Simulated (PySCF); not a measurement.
C2H7GeNO, singlet, at a GFN2-xTB geometry; B3LYP/6-31G, SS(V)PE(methanol) (PySCF).

Here is a job for PySCF.
```python
from pyscf import gto, scf, dft, solvent

mol = gto.Mole()
mol.atom = '''
    Ge    0.020430    0.628445    0.669663
    O     0.842366    1.586493   -0.615923
    H     1.125239    2.473744   -0.411400
    N    -0.232909   -0.873464   -0.334254
    C    -0.888754   -2.022673    0.245078
    C     0.147952   -1.097885   -1.705514
    H    -1.801640   -2.276108   -0.306528
    H    -0.232197   -2.900516    0.231568
    H    -1.156048   -1.802448    1.280233
    H     0.842674   -1.941587   -1.787659
    H    -0.728414   -1.316524   -2.326319
    H     0.632887   -0.201153   -2.079335
'''
mol.basis = '6-31g'
mol.charge = 0
mol.spin = 0
mol.verbose = 4
mol.build()

mf = dft.RKS(mol)
mf.xc = 'b3lyp'
mf = mf.PCM()
mf.with_solvent.method = 'SS(V)PE'
mf.with_solvent.eps = 32.613
mf.kernel()
```

The log (banner, timings and long lists left out):

```
PySCF version 2.14.0

[INPUT] verbose = 4
[INPUT] num. atoms = 12
[INPUT] num. electrons = 66
[INPUT] charge = 0
[INPUT] spin (= nelec alpha-beta = 2S) = 0
[INPUT] symmetry False subgroup None
[INPUT] Mole.unit = angstrom
[INPUT] Symbol           X                Y                Z      unit          X                Y                Z       unit  Magmom
[INPUT]  1 Ge     0.020430000000   0.628445000000   0.669663000000 AA    0.038607104725   1.187588934352   1.265479665755 Bohr   0.0
[INPUT]  2 O      0.842366000000   1.586493000000  -0.615923000000 AA    1.591841036645   2.998037268540  -1.163925783820 Bohr   0.0
[INPUT]  3 H      1.125239000000   2.473744000000  -0.411400000000 AA    2.126393534679   4.674698662286  -0.777433327646 Bohr   0.0
[INPUT]  4 N     -0.232909000000  -0.873464000000  -0.334254000000 AA   -0.440134221946  -1.650607739667  -0.631648516040 Bohr   0.0
[INPUT]  5 C     -0.888754000000  -2.022673000000   0.245078000000 AA   -1.679501652112  -3.822298009552   0.463130299156 Bohr   0.0
[INPUT]  6 C      0.147952000000  -1.097885000000  -1.705514000000 AA    0.279588759582  -2.074701966268  -3.222954361611 Bohr   0.0
[INPUT]  7 H     -1.801640000000  -2.276108000000  -0.306528000000 AA   -3.404606175061  -4.301220749932  -0.579253969511 Bohr   0.0
[INPUT]  8 H     -0.232197000000  -2.900516000000   0.231568000000 AA   -0.438788736946  -5.481180859919   0.437600099213 Bohr   0.0
[INPUT]  9 H     -1.156048000000  -1.802448000000   1.280233000000 AA   -2.184614106851  -3.406133073770   2.419289745630 Bohr   0.0
[INPUT] 10 H      0.842674000000  -1.941587000000  -1.787659000000 AA    1.592423072292  -3.669067677016  -3.378185914114 Bohr   0.0
[INPUT] 11 H     -0.728414000000  -1.316524000000  -2.326319000000 AA   -1.376502965299  -2.487869796417  -4.396105788372 Bohr   0.0
[INPUT] 12 H      0.632887000000  -0.201153000000  -2.079335000000 AA    1.195983097798  -0.380124079135  -3.929373671222 Bohr   0.0

nuclear repulsion = 365.206721831106
number of shells = 45
number of NR pGTOs = 206
number of NR cGTOs = 77
basis = 6-31g
ecp = {}

******** <class 'pyscf.solvent._attach_solvent.PCMRKS'> ********
method = PCMRKS
initial guess = minao
damping factor = 0
level_shift factor = 0
DIIS = <class 'pyscf.scf.diis.CDIIS'>
diis_start_cycle = 1
diis_space = 8
diis_damp = 0
SCF conv_tol = 1e-09
SCF conv_tol_grad = None
SCF max_cycles = 50
direct_scf = True
direct_scf_tol = 1e-13
XC library pyscf.dft.libxc version 7.1.2
    S. Lehtola, C. Steigemann, M. J. T. Oliveira, and M. A. L. Marques,  SoftwareX 7, 1–5 (2018)
XC functionals = b3lyp
    P. J. Stephens, F. J. Devlin, C. F. Chabalowski, and M. J. Frisch,  J. Phys. Chem. 98, 11623 (1994)
radial grids:
    Treutler-Ahlrichs [JCP 102, 346 (1995); DOI:10.1063/1.469408] (M4) radial grids

becke partition: Becke, JCP 88, 2547 (1988); DOI:10.1063/1.454033
pruning grids: <function nwchem_prune>
grids dens level: 3
symmetrized grids: False
atomic radii adjust function: <function treutler_atomic_radii_adjust>
small_rho_cutoff = 0
******** <class 'pyscf.solvent.pcm.PCM'> (In testing) ********

WARN: PCM is an experimental feature. It is still in testing.
Features and APIs may be changed in the future.

lebedev_order = 29 (302 grids per sphere)
eps = 32.613
frozen = False
Set gradient conv threshold to 3.16228e-05
Initial guess from minao.
tot grids = 145520
PCM E_diel = -0.000548815798714241
Solvent Energy = -0.000548815798714241
init E= -2286.77023000884
  HOMO = -0.25737339539713  LUMO = -0.0780680795750617  gap/eV = 4.87915
PCM E_diel = -0.0158692583528905
Solvent Energy = -0.0158692583528905
cycle= 1 E= -2286.93093428527  delta_E= -0.161  |g|= 0.845  |ddm|= 3.15
  HOMO = -0.104853056620092  LUMO = 0.00818529194086048  gap/eV = 3.07593
PCM E_diel = -0.0341140793638458
Solvent Energy = -0.0341140793638458
cycle= 2 E= -2286.35764410916  delta_E= 0.573  |g|=  1.8  |ddm|= 2.07
  HOMO = -0.202811228302012  LUMO = -0.036586950065173  gap/eV = 4.52319
PCM E_diel = -0.00904902068207466
Solvent Energy = -0.00904902068207466
cycle= 3 E= -2287.06614220765  delta_E= -0.708  |g|= 0.238  |ddm|= 1.59
  HOMO = -0.238188745478251  LUMO = -0.044486350501785  gap/eV = 5.27091
PCM E_diel = -0.00815798309469748
Solvent Energy = -0.00815798309469748
cycle= 4 E= -2287.07514321092  delta_E= -0.009  |g|= 0.149  |ddm|= 0.358
  HOMO = -0.223841631644268  LUMO = -0.042409350038072  gap/eV = 4.93702
PCM E_diel = -0.00792862559324188
Solvent Energy = -0.00792862559324188
cycle= 5 E= -2287.08021890437  delta_E= -0.00508  |g|= 0.0361  |ddm|= 0.152
  HOMO = -0.22423575402006  LUMO = -0.0416277866173922  gap/eV = 4.96902
PCM E_diel = -0.00790324385531405
Solvent Energy = -0.00790324385531405
cycle= 6 E= -2287.08049512543  delta_E= -0.000276  |g|= 0.00391  |ddm|= 0.0273
  HOMO = -0.22387886214058  LUMO = -0.0409790184353316  gap/eV = 4.97696
PCM E_diel = -0.0079003986252342
Solvent Energy = -0.0079003986252342
cycle= 7 E= -2287.0804996354  delta_E= -4.51e-06  |g|= 0.00129  |ddm|= 0.00842
  HOMO = -0.223945483181292  LUMO = -0.0410895863562031  gap/eV = 4.97576
PCM E_diel = -0.00790572276279411
Solvent Energy = -0.00790572276279411
cycle= 8 E= -2287.08049991471  delta_E= -2.79e-07  |g|= 0.000249  |ddm|= 0.00151
  HOMO = -0.223966528960798  LUMO = -0.0411216001225529  gap/eV = 4.97546
PCM E_diel = -0.00790660933580296
Solvent Energy = -0.00790660933580296
cycle= 9 E= -2287.08049992509  delta_E= -1.04e-08  |g|= 5.25e-05  |ddm|= 0.000389
  HOMO = -0.223967747415951  LUMO = -0.0411161188456282  gap/eV = 4.97565
PCM E_diel = -0.00790646078351781
Solvent Energy = -0.00790646078351781
cycle= 10 E= -2287.08049992599  delta_E= -8.95e-10  |g|= 8.57e-06  |ddm|= 0.000106
  HOMO = -0.223969294946919  LUMO = -0.0411171581644911  gap/eV = 4.97566
PCM E_diel = -0.00790645368457985
Solvent Energy = -0.00790645368457985
Extra cycle  E= -2287.08049992598  delta_E= 9.09e-12  |g|= 1.34e-05  |ddm|= 1.93e-05
converged SCF energy = -2287.08049992598
```
